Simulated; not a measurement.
Reactions of C4H8Si, SMILES `CC=C=C[SiH3]`.

Calculated with an electronic-structure code (gas phase, PBE0-D4/def2-TZVP geometries, no zero-point term in ΔE). CBS: MP2 limit from def2 TZ/QZ plus the TZ coupled-cluster correction, frozen cores. This one scheme is used for every species. One conformer a species, not always the lowest.

(1) Order these by ΔE at CCSD(T)/CBS, lowest first. (Best estimate.)
A. `CC=C=C[SiH3]` + `CC(N)N` → `CC(N)N[SiH3]` + `C=C=CC`
B. `CC=C=C[SiH3]` + `CNN` → `CN(C)N` + `C=C=C[SiH3]`
C. `CC=C=C[SiH3]` + `C[SiH](N)S` → `C[SiH](S)N[SiH3]` + `C=C=CC`
D. `CC=C=C[SiH3]` + `O[Si](O)(F)Cl` → `O[Si](F)(Cl)O[SiH3]` + `C=C=CC`

Largest T1 diagnostic: 0.012, for `C=C=C[SiH3]`.

## Answers

(1) D (-0.95 eV), C (-0.48 eV), A (-0.34 eV), B (+0.18 eV).

Wall times of runs on species here: PBE0-D4/def2-TZVP vibrational analysis (5 runs), 53 s to 3.5 min each. They ran on 2 to 4 threads of various Arm Neoverse and Intel Xeon processors (where recorded). Some shared hosts; development build.
